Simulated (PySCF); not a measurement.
One of the candidates below gave these computed data.

All candidates are C7H14GeO.

* 13C NMR: chemical shifts (computed TMS as zero) by class: 142.8 (1 C), 137.4 (1 C), 111.7 (1 C), 109.4 (1 C), 40.2 (1 C), 18.1 (1 C), 17.9 (1 C) ppm [GIAO KT2/pcSseg-1]
* XPS: C1s 289.4, C1s 289.6, C1s 290.0, C1s 290.2, C1s 290.3, C1s 290.7, C1s 291.1, O1s 537.5 eV [ΔSCF SCAN, pcX-2 on the ionised atom, pcseg-1 elsewhere, spin-free X2C]
* Dipole: 1.98 D [B3LYP/def2-SVPD]
* Rotational structure: rotational constants A, B, C: 1.997, 0.511, 0.431 GHz [PBE0-D3(BJ)/def2-SVP]
* Valence photoelectron: vertical ionisation energy: 7.74 eV [ΔSCF B3LYP/def2-SVPD]
* NMR, other nuclei: isotropic shieldings of nuclei other than C and H, by class: 213 (1 O), 1414 (1 Ge) ppm [GIAO KT2/pcSseg-1]
* UV, first state: lowest singlet excitation: 4.74 eV (262 nm, f = 0.020) [TDDFT B3LYP/def2-SVPD]
* Polarisability: 126.9 au [B3LYP/def2-SVPD]

Electronic properties: PySCF, gas phase, density fitting. Levels stand in brackets. The structure is a single PBE0-D3(BJ)/def2-SVP conformer in the gas phase; no vibrational or solvent corrections. The calculation (core ionisation apart) is non-relativistic and has no spin–orbit coupling, an omission that weighs most on germanium. NMR classes are plain means over equivalent atoms (diastereotopic ones count apart unless rotation or inversion swaps them), as if these changed places fast.

Question: Which candidate is it?
A. `CC[C@@H]1C=C[C@@H](OC)[GeH2]1`
B. `C[C@H]1C[C@@]2(C[C@@H]2[O][GeH3])C1`
C. `[GeH3][O]C1CC2(CCC2)C1`
D. `[GeH3][O][C@H]1CCCC12CC2`
E. `C=CC/C(C)=C(/C)[O][GeH3]`

Answer: E. It is `C=CC/C(C)=C(/C)[O][GeH3]`. Numbering: `[CH2:1]=[CH:2][CH2:3]/[C:4]([CH3:5])=[C:6](/[CH3:7])[O:8][GeH3:9]`. 7 carbons fall into 7 classes; from least to most shielded: vinylic carbon bearing oxygen [C6] (142.8 ppm), alkene CH carbon [C2] (137.4 ppm), terminal =CH2 carbon [C1] (111.7 ppm), fully substituted alkene carbon [C4] (109.4 ppm), allylic carbon [C3] (40.2 ppm), allylic carbon [C5] (18.1 ppm), allylic carbon [C7] (17.9 ppm). The other shieldings belong to: 213 ppm, oxygen bonded to C and Ge [O8]; 1414 ppm, germanium bonded to O and 3 H [Ge9]. The core levels belong to: C1s 289.4 eV, fully substituted alkene carbon [C4]; C1s 289.6 eV, terminal =CH2 carbon [C1]; C1s 290.0 eV, alkene CH carbon [C2]; C1s 290.2 eV, allylic carbon [C3]; C1s 290.3 eV, allylic carbon [C5]; C1s 290.7 eV, allylic carbon [C7]; C1s 291.1 eV, vinylic carbon bearing oxygen [C6]; O1s 537.5 eV, oxygen bonded to C and Ge [O8]. No core level of Ge was computed. The hole state at 290.0 eV has ⟨S²⟩ = 0.83 against 0.75, so that value is less sure. The first electron is taken from the HOMO, whose largest Löwdin shares are 0.30 on the fully substituted alkene carbon, 0.25 on the vinylic carbon bearing oxygen, 0.17 on the oxygen bonded to C and Ge and 0.06 on an allylic carbon. The optimised geometry has point group C1 and is an asymmetric top.

The others, at the same levels:
- `C[C@H]1C[C@@]2(C[C@@H]2[O][GeH3])C1` fails: its computed 13C shifts are 65.3 (1 C), 41.7 (1 C), 34.8 (1 C), 32.1 (1 C), 24.0 (1 C), 23.0 (1 C), 21.4 (1 C) ppm, core binding energies are C1s 290.0, C1s 290.1, C1s 290.1, C1s 290.1, C1s 290.3, C1s 290.4, C1s 291.6, O1s 537.4 eV and lowest singlet excitation is 5.62 eV (221 nm, f = 0.009) (against 4.74 eV).
- `CC[C@@H]1C=C[C@@H](OC)[GeH2]1` fails: its computed 13C shifts are 142.4 (1 C), 128.4 (1 C), 80.2 (1 C), 59.3 (1 C), 39.0 (1 C), 31.8 (1 C), 18.6 (1 C) ppm, core binding energies are C1s 289.9, C1s 290.0, C1s 290.2, C1s 290.4, C1s 290.5, C1s 291.2, C1s 291.9, O1s 537.9 eV and lowest singlet excitation is 5.62 eV (220 nm, f = 0.011) (against 4.74 eV).
- `[GeH3][O][C@H]1CCCC12CC2` fails: its computed 13C shifts are 91.0 (1 C), 38.9 (1 C), 34.6 (1 C), 29.6 (1 C), 25.5 (1 C), 17.7 (1 C), 10.6 (1 C) ppm, core binding energies are C1s 290.1, C1s 290.2, C1s 290.2, C1s 290.3, C1s 290.3, C1s 290.4, C1s 291.6, O1s 537.1 eV and lowest singlet excitation is 6.25 eV (198 nm, f = 0.004) (against 4.74 eV).
- `[GeH3][O]C1CC2(CCC2)C1` fails: it has 6 carbon classes against 7; its computed 13C shifts are 70.4 (1 C), 52.3 (2 C), 39.7 (1 C), 37.3 (1 C), 34.4 (1 C), 18.2 (1 C) ppm, core binding energies are C1s 290.0 (×2), C1s 290.1, C1s 290.1, C1s 290.2, C1s 290.3, C1s 291.6, O1s 537.2 eV and lowest singlet excitation is 6.07 eV (204 nm, f = 0.004) (against 4.74 eV).

Each candidate is one conformer, not necessarily the lowest. Dipoles, sizes and rotational constants follow the conformer. The torsions of the flexible species, by atom-mapped SMILES:
- `[CH2:1]=[CH:2][CH2:3]/[C:4]([CH3:5])=[C:6](/[CH3:7])[O:8][GeH3:9]`: C1–C2–C3–C4 -116°, C2–C3–C4–C5 76°, C4–C6–O8–Ge9 -136°
- `[CH3:1][C@H:2]1[CH2:3][C@@:4]2([CH2:5][C@@H:6]2[O:7][GeH3:8])[CH2:9]1`: C5–C6–O7–Ge8 -163°
- `[GeH3:1][O:2][CH:3]1[CH2:4][C:5]2([CH2:6][CH2:7][CH2:8]2)[CH2:9]1`: Ge1–O2–C3–C4 178°

The conformers of `CC[C@@H]1C=C[C@@H](OC)[GeH2]1` and `[GeH3][O][C@H]1CCCC12CC2` aren't listed.

Time and hardware: 16 timed runs behind this (inputs of 23 atoms) took 66 s to 19 min of wall time each (median 3.5 min), on one thread of various Arm Neoverse processors. Of these: KT2/pcSseg-1 NMR shielding (5 runs), 66 s to 2.2 min each; PBE0-D3(BJ)/def2-SVP geometry optimisation, 6.6 min; TDDFT B3LYP/def2-SVPD (5 runs), 6.5 to 19 min each. The times give a sense of scale, and aren't a controlled comparison. The hosts were shared with other jobs.
